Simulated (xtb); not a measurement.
MoO4, charge -2, singlet, at a GFN2-xTB geometry (such geometries of metal compounds can be far from the true shape), atoms displaced at random by about 0.06 Å a coordinate; GFN2-xTB (xtb 6.7.1).

This input is right and runs as meant.

The xtb input:
```
$ xtb mol.xyz --gfn 2 --chrg -2 --uhf 0 --opt --json

# file mol.xyz
5

Mo     0.07334071     0.06305001     0.01426093
O      1.43659440    -0.38420775    -0.96922184
O      0.46283878     0.29767224     1.61999218
O     -0.81851302     1.32046363    -0.63964510
O     -0.98003913    -1.46198526    -0.04710422
```

It converges to -18.70596 Eh.

Edit:
```diff
-$ xtb mol.xyz --gfn 2 --chrg -2 --uhf 0 --opt --json
+$ xtb mol.xyz --gfn 2 --chrg -2 --uhf 0 --opt --gnf2 --json
```

Problem. What happens when this is run?

Solution. An option is misspelt. The program ignores the option; the run is otherwise unchanged.

Edit:
```diff
-$ xtb mol.xyz --gfn 2 --chrg -2 --uhf 0 --opt --json
+$ xtb mol.xyz --gfn 2 --chrg -2 --uhf 0 --opt --alpb dso --json
```

Problem. Predict the outcome of the edited job.

Solution. The solvent name is misspelt. The program stops before any SCF cycle: `-1- solv_model_loadInternalParam: solvent: 'dso' is not parametrized`.

Edit:
```diff
-$ xtb mol.xyz --gfn 2 --chrg -2 --uhf 0 --opt --json
+$ xtb mol.xyz --gfn 3 --chrg -2 --uhf 0 --opt --json
```

Problem. What happens when this is run?

Solution. --gfn 3 names no method. The program accepts it and gives the same energy as the correct input, -18.70596 Eh, so here the slip does no harm.
